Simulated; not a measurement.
Reactions of C2H7BFNSi, SMILES `BC=C[SiH](N)F`.

Gas-phase electronic energies from the program, PBE0-D4/def2-TZVP geometries. CBS: MP2 limit from def2 TZ/QZ plus the TZ coupled-cluster correction, frozen cores. This one scheme is used for every species, atoms too. Double bonds are as drawn, so ΔE can hold a change between cis and trans. DFT in def2-TZVPP. Open shells (•) are unrestricted, without spin–orbit coupling. Spin–orbit coupling would lower the free atoms: a little for B, C, F, Si. For Br, Se outer-core shells are correlated without core-valence functions, so the limit isn't a true one: a few kJ/mol of doubt a bond, and 10 to 20 or more in all where bonds break to atoms. Scalar relativity is left out up to krypton. One conformer a species, not always the lowest.

```tsv
reaction	HF/CBS(def2) (kcal/mol)	PBE-D4 (kcal/mol)	r2SCAN-D4 (kcal/mol)	CCSD(T)/CBS(def2) (kcal/mol)
`B/C=C\[SiH](N)F` → `BC=C` + `N[Si]F`	28.0	29.0	33.5	31.1
`B/C=C\[SiH](N)F` + `[SiH3][SeH]` → `B/C=C/[Se][SiH3]` + `N[SiH2]F`	7.0	2.1	3.3	5.1
`B/C=C\[SiH](N)F` + PH₃ → `N[SiH](F)P` + `BC=C`	-5.9	-7.4	-6.8	-6.1
`B/C=C\[SiH](N)F` + `N=CO` → `N[SiH](F)/N=C/O` + `BC=C`	-21.5	-15.7	-17.8	-17.3
`B/C=C\[SiH](N)F` + HBr → `N[SiH](F)Br` + `BC=C`	-28.5	-23.9	-25.4	-25.3
`B/C=C\[SiH](N)F` + H₂O → `B/C=C/O` + `N[SiH2]F`	1.4	1.1	1.3	6.8
`B/C=C\[SiH](N)F` + `N[SiH2]S` → `N[SiH2]S[SiH](N)F` + `BC=C`	-18.3	-20.4	-21.0	-19.8
`B/C=C\[SiH](N)F` + HCl → `N[SiH](F)Cl` + `BC=C`	-30.8	-25.3	-27.2	-26.5
`B/C=C\[SiH](N)F` + `CBO` → `CBO[SiH](N)F` + `BC=C`	-33.9	-23.3	-26.9	-27.3
`B/C=C\[SiH](N)F` → B• + 2 C• + F• + 7 H• + N• + Si•	900.3	1226.5	1208.1	1205.5
```

Largest T1 diagnostic: 0.014, for `N=CO`.

Wall-clock times of runs on species here (2 to 13 atoms): PBE-D4/def2-TZVPP single point (20 runs), 0.25 to 6 s each on 2 to 4 threads, plus one NVIDIA H100 GPU for 2 of the runs; PBE0-D4/def2-TZVP vibrational analysis (14 runs), 0.8 s to 3.6 min each on 2 threads. They ran on various AMD EPYC and Arm Neoverse processors (where recorded). Some hosts and some GPUs were shared, so the times are rough. The program was a development build.
